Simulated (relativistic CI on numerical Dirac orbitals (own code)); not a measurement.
## Es2+ (5f11) in a crystal field

Calculated by Dirac-Coulomb-Breit CI, KLI orbitals optimised for each configuration, a model potential for QED, valence Slater integrals scaled by 0.7, one configuration in a parametric crystal field (own radial code).

Field parameters in Wybourne normalisation; cubic f-shell fields have B⁴₄ = √(5/14) B⁴₀ and B⁶₄ = −√(7/2) B⁶₀. The field is a parameter set, without covalency.

S and J are read from ⟨S²⟩ = S(S + 1) and ⟨J²⟩ = J(J + 1) of each level; they are not fictitious spins.

D3d, B20 = 2320, B40 = -440, B43 = -380, B60 = 1040, B63 = -70, B66 = -1000 cm⁻¹, the lowest 10 levels:

| E (cm⁻¹) | Degeneracy | Irrep | S | J |
| --- | --- | --- | --- | --- |
| 0.0 | 2 | Γ4 | 1.41 | 7.49 |
| 98.4 | 2 | Γ5+Γ6 | 1.41 | 7.49 |
| 212 | 2 | Γ4 | 1.41 | 7.49 |
| 509 | 2 | Γ4 | 1.42 | 7.50 |
| 561 | 2 | Γ4 | 1.41 | 7.50 |
| 622 | 2 | Γ5+Γ6 | 1.41 | 7.50 |
| 635 | 2 | Γ4 | 1.41 | 7.50 |
| 902 | 2 | Γ5+Γ6 | 1.42 | 7.50 |
| 7050 | 2 | Γ5+Γ6 | 1.01 | 4.55 |
| 7194 | 2 | Γ4 | 0.99 | 4.54 |

Principal g values of the ground doublet: 0.77, 9.16, 9.16.

D3d, B20 = 2790, B40 = -1070, B43 = -890, B60 = 990, B63 = -1080, B66 = -80 cm⁻¹, the lowest 10 levels:

```json
{"E (cm⁻¹)": "0.0", "Degeneracy": "2", "Irrep": "Γ4", "S": "1.41", "J": "7.49"}
{"E (cm⁻¹)": "152", "Degeneracy": "2", "Irrep": "Γ5+Γ6", "S": "1.41", "J": "7.49"}
{"E (cm⁻¹)": "349", "Degeneracy": "2", "Irrep": "Γ4", "S": "1.41", "J": "7.49"}
{"E (cm⁻¹)": "427", "Degeneracy": "2", "Irrep": "Γ4", "S": "1.41", "J": "7.50"}
{"E (cm⁻¹)": "547", "Degeneracy": "2", "Irrep": "Γ5+Γ6", "S": "1.41", "J": "7.50"}
{"E (cm⁻¹)": "705", "Degeneracy": "2", "Irrep": "Γ4", "S": "1.41", "J": "7.50"}
{"E (cm⁻¹)": "834", "Degeneracy": "2", "Irrep": "Γ4", "S": "1.41", "J": "7.49"}
{"E (cm⁻¹)": "1129", "Degeneracy": "2", "Irrep": "Γ5+Γ6", "S": "1.41", "J": "7.50"}
{"E (cm⁻¹)": "7004", "Degeneracy": "2", "Irrep": "Γ5+Γ6", "S": "1.01", "J": "4.58"}
{"E (cm⁻¹)": "7289", "Degeneracy": "2", "Irrep": "Γ4", "S": "1.00", "J": "4.56"}
```

Principal g values of the ground doublet: 1.21, 9.43, 9.43.

Oh, B40 = 2400, B60 = 280 cm⁻¹, the lowest 10 levels:

```
E (cm⁻¹)  Degeneracy  Irrep     S     J
     0.0           4     Γ8  1.41  7.50
    65.2           2     Γ7  1.41  7.50
    99.5           4     Γ8  1.41  7.49
     453           2     Γ6  1.41  7.50
     489           4     Γ8  1.41  7.49
    7143           4     Γ8  0.99  4.52
    7267           2     Γ6  0.99  4.50
    7303           4     Γ8  1.00  4.50
    8674           4     Γ8  1.02  5.49
    8755           2     Γ7  1.02  5.51
```

C2v, B20 = 680, B22 = -490, B40 = -980, B42 = 190, B44 = 390, B60 = 440, B62 = 560, B64 = 900, B66 = 680 cm⁻¹, the lowest 10 levels:

| E (cm⁻¹) | Degeneracy | S | J |
| --- | --- | --- | --- |
| 0.0 | 2 | 1.41 | 7.50 |
| 67.7 | 2 | 1.41 | 7.50 |
| 151 | 2 | 1.41 | 7.50 |
| 172 | 2 | 1.41 | 7.50 |
| 406 | 2 | 1.41 | 7.50 |
| 468 | 2 | 1.41 | 7.50 |
| 534 | 2 | 1.41 | 7.50 |
| 668 | 2 | 1.41 | 7.50 |
| 7134 | 2 | 0.99 | 4.51 |
| 7241 | 2 | 0.99 | 4.51 |

Principal g values of the ground doublet: 1.01, 5.08, 11.58.

Oh, B40 = 3990, B60 = 840 cm⁻¹, the lowest 10 levels:

| E (cm⁻¹) | Degeneracy | Irrep | S | J |
| --- | --- | --- | --- | --- |
| 0.0 | 2 | Γ7 | 1.42 | 7.50 |
| 51.6 | 4 | Γ8 | 1.41 | 7.49 |
| 225 | 4 | Γ8 | 1.41 | 7.49 |
| 794 | 2 | Γ6 | 1.41 | 7.49 |
| 955 | 4 | Γ8 | 1.41 | 7.47 |
| 7252 | 4 | Γ8 | 0.99 | 4.56 |
| 7416 | 2 | Γ6 | 0.98 | 4.51 |
| 7566 | 4 | Γ8 | 1.00 | 4.50 |
| 8660 | 4 | Γ8 | 1.04 | 5.48 |
| 8820 | 2 | Γ7 | 1.03 | 5.54 |

Principal g values of the ground doublet: 6.74, 6.74, 6.74.

The next free-ion level lies 7022 cm⁻¹ above the lowest; the field splits the ground level into components whose J stays near 15/2 as long as their spread is small against that gap.

Levels of this model without a field, named by their leading LS term (the scale mimics covalency, so terms lie below those of the real free ion): ⁴I°15/2 0, ²G°9/2 7022, ²H°11/2 8692, ⁴I°13/2 10836, ²P°3/2 11135, ⁴F°9/2 16735, ²D°5/2 17240, ⁴G°11/2 18615 cm⁻¹.
